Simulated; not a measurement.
Pa3+, configuration [Rn] 5f2. All-electron calculation, scalar-relativistic Kohn-Sham, BLYP, spin-unpolarised, spherical densities, finite nucleus; Fermi nuclear charge, rms radius 5.6995 fm. Program: a radial shooting solver on a logarithmic mesh with Libxc functionals.

Unscreened Slater integrals over Kohn-Sham orbitals (hartree).

\begin{tabular}{lr}
integral & value \\ \hline
F0(5f,5f) & 0.61124 \\
F2(5f,5f) & 0.29991 \\
F4(5f,5f) & 0.19352 \\
F6(5f,5f) & 0.14113 \\
F0(5f,6p) & 0.53285 \\
F2(5f,6p) & 0.25141 \\
G2(5f,6p) & 0.18692 \\
G4(5f,6p) & 0.13498 \\
F0(5f,6s) & 0.60036 \\
G3(5f,6s) & 0.20541 \\
F0(5f,5d) & 0.73892 \\
F2(5f,5d) & 0.33319 \\
F4(5f,5d) & 0.20939 \\
G1(5f,5d) & 0.38152 \\
G3(5f,5d) & 0.23412 \\
G5(5f,5d) & 0.16640 \\
F0(6p,6p) & 0.49227 \\
F2(6p,6p) & 0.27019 \\
F0(6p,6s) & 0.53521 \\
G1(6p,6s) & 0.33608 \\
F0(6p,5d) & 0.59908 \\
F2(6p,5d) & 0.20150 \\
G1(6p,5d) & 0.061240 \\
G3(6p,5d) & 0.058071 \\
F0(6s,6s) & 0.59812 \\
F0(6s,5d) & 0.70324 \\
G2(6s,5d) & 0.12446 \\
F0(5d,5d) & 0.99138 \\
F2(5d,5d) & 0.52569 \\
F4(5d,5d) & 0.35764 \\
\end{tabular}

Derived for the open shells (J is the average intra-shell exchange parameter used in DFT+U). 5f: F4/F2 = 0.645, F6/F2 = 0.471, J = (286 F2 + 195 F4 + 250 F6)/6435 = 0.02468 hartree.

Run time: the calculation behind this needed 0.18 s of wall time on one thread (processor not recorded).
